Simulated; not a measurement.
CH2N, charge -1, singlet, geometry from GFN2-xTB (a state made from the parent by changing its charge) (a gas-phase anion, which may not be bound at this level), atoms displaced at random by about 0.05 Å a coordinate; PBE/def2-SVP.

The input:
Input:
```yaml
crystal:
  periodic: [false, false, false]
  atoms:
    - {symbol: C, position_ang: [-0.42467695, 0.10635892, 0.05738058]}
    - {symbol: N, position_ang: [0.71257070, -0.12400999, -0.07270440]}
    - {symbol: H, position_ang: [-1.30546001, -0.62681039, 0.09072546]}
    - {symbol: H, position_ang: [-0.94920641, 1.20609202, -0.04671952]}
basis:
  gaussian:
    orbitals: def2-SVP
hamiltonian:
  xc: pbe
total_charge: -1
relax: {escape_saddle: false}
```

It wrote (shortened):

```
Functional definition: PBE
446 factors; their error is unknown
mean field evaluation 1: about -2551.2148 eV, gradient 1.4e1 eV
mean field evaluation 2: about -2549.9459 eV, gradient 2.7e1 eV
mean field evaluation 4: about -2551.7458 eV, gradient 1.8e0 eV
mean field evaluation 8: about -2551.7313 eV, gradient 2.5e-2 eV
mean field -2551.73130075 eV, -93.7743956768 hartree, gradient 5.6e-5 eV, S^2 0.000000; 0 other end points of the search recorded, 0 dependent functions left out
the calculation of the forces begins
reference -2551.73132187 eV, -93.7743964529 hartree; 8, 8 occupied and 30, 30 virtual orbitals, 446 factors
relax step   1: F+E_penalty+E_count = -2551.73130075 eV  Δ(F+E_penalty+E_count) = +0.000e0 eV  max|allowed force component| = 7.098e0 eV/Å  Δτ_max = 0.0000 Å  (22 SCF iters, accepted)
these checks for a lower state are left out or cut short: starts, cluster_reference, orbital_swaps, neighbouring_geometries, increment
446 factors; their error is unknown
mean field evaluation 16: about -2551.8180 eV, gradient 8.1e-1 eV
mean field -2551.80011383 eV, -93.7769245111 hartree, gradient 1.5e-5 eV, S^2 0.000000; 0 other end points of the search recorded, 0 dependent functions left out
the calculation of the forces begins
reference -2551.80013707 eV, -93.7769253649 hartree; 8, 8 occupied and 30, 30 virtual orbitals, 446 factors
relax step   2: F+E_penalty+E_count = -2551.80011383 eV  Δ(F+E_penalty+E_count) = -6.881e-2 eV  max|allowed force component| = 2.274e0 eV/Å  Δτ_max = 0.1950 Å  (31 SCF iters, accepted)
these checks for a lower state are left out or cut short: starts, cluster_reference, orbital_swaps, neighbouring_geometries, increment
446 factors; their error is unknown
mean field -2551.98218762 eV, -93.7836155995 hartree, gradient 1.3e-5 eV, S^2 0.000000; 0 other end points of the search recorded, 0 dependent functions left out
the calculation of the forces begins
reference -2551.98221064 eV, -93.7836164455 hartree; 8, 8 occupied and 30, 30 virtual orbitals, 446 factors
relax step   3: F+E_penalty+E_count = -2551.98218762 eV  Δ(F+E_penalty+E_count) = -1.821e-1 eV  max|allowed force component| = 1.594e0 eV/Å  Δτ_max = 0.1628 Å  (31 SCF iters, accepted)
these checks for a lower state are left out or cut short: starts, cluster_reference, orbital_swaps, neighbouring_geometries, increment
446 factors; their error is unknown
mean field evaluation 32: about -2552.0572 eV, gradient 3.2e-2 eV
[...]
relax step   4: F+E_penalty+E_count = -2552.03591112 eV  Δ(F+E_penalty+E_count) = -5.372e-2 eV  max|allowed force component| = 2.477e-1 eV/Å  Δτ_max = 0.0509 Å  (27 SCF iters, accepted)
[...]
relax step   5: F+E_penalty+E_count = -2552.03662007 eV  Δ(F+E_penalty+E_count) = -7.090e-4 eV  max|allowed force component| = 6.044e-2 eV/Å  Δτ_max = 0.0038 Å  (27 SCF iters, accepted)
these checks for a lower state are left out or cut short: starts, cluster_reference, orbital_swaps, neighbouring_geometries, increment
446 factors; their error is unknown
mean field -2552.03667992 eV, -93.7856181546 hartree, gradient 1.1e-5 eV, S^2 0.000000; 0 other end points of the search recorded, 0 dependent functions left out
the calculation of the forces begins
reference -2552.03670229 eV, -93.7856189767 hartree; 8, 8 occupied and 30, 30 virtual orbitals, 446 factors
relax step   6: F+E_penalty+E_count = -2552.03667992 eV  Δ(F+E_penalty+E_count) = -5.986e-5 eV  max|allowed force component| = 1.313e-2 eV/Å  Δτ_max = 0.0017 Å  (20 SCF iters, accepted)
these checks for a lower state are left out or cut short: starts, cluster_reference, orbital_swaps, neighbouring_geometries, increment
446 factors; their error is unknown
mean field -2552.03668137 eV, -93.7856182077 hartree, gradient 4.9e-5 eV, S^2 0.000000; 0 other end points of the search recorded, 0 dependent functions left out
the calculation of the forces begins
reference -2552.03670374 eV, -93.7856190298 hartree; 8, 8 occupied and 30, 30 virtual orbitals, 446 factors
relax step   7: F+E_penalty+E_count = -2552.03668137 eV  Δ(F+E_penalty+E_count) = -1.444e-6 eV  max|allowed force component| = 9.410e-4 eV/Å  Δτ_max = 0.0002 Å  (16 SCF iters, accepted)
446 factors; their error is unknown
mean field evaluation 64: about -2552.0367 eV, gradient 1.8e-2 eV
mean field -2552.03668137 eV, -93.7856182077 hartree, gradient 4.9e-5 eV, S^2 0.000000; 1 other end points of the search recorded, 0 dependent functions left out
the calculation of the forces begins
reference -2552.03670374 eV, -93.7856190298 hartree; 8, 8 occupied and 30, 30 virtual orbitals, 446 factors
Total energy: -2552.03670374 eV, -93.7856190298 hartree
Atom 0 at    -0.434736     0.128191     0.004211 Å, force     0.000941     0.000721    -0.000115 eV/Å
Atom 1 at     0.776589    -0.131029    -0.058767 Å, force    -0.000126    -0.000241     0.000026 eV/Å
Atom 2 at    -1.348032    -0.640384     0.113553 Å, force    -0.000449    -0.000062     0.000036 eV/Å
Atom 3 at    -0.960593     1.204853    -0.030315 Å, force    -0.000366    -0.000417     0.000053 eV/Å
Dipole moment:    -0.144246     0.030802     0.007504 e Å
```
